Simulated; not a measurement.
Sn(H)(F)2(OMe) (CH4F2OSn), SMILES C[O][SnH]([F])[F].

Geometry: B3LYP-D3(BJ)/def2-SVP. The def2 effective core potentials stand for the cores of Sn; spin–orbit coupling is left out. One conformer was computed; it need not be the lowest.

Two levels are set side by side: PBE/def2-SVPD and PBE0/def2-SVPD. Energy differences of separate SCF runs at the same geometry; the states with an electron removed or added have multiplicity 2 and 2. Differences are taken from unrounded values.

| quantity | PBE0 | PBE | PBE minus PBE0 |
|---|---|---|---|
| vertical ionisation energy (eV) | 10.81 | 10.59 | -0.22 |
| vertical singlet–triplet gap (eV) | 5.07 | 4.80 | -0.28 |
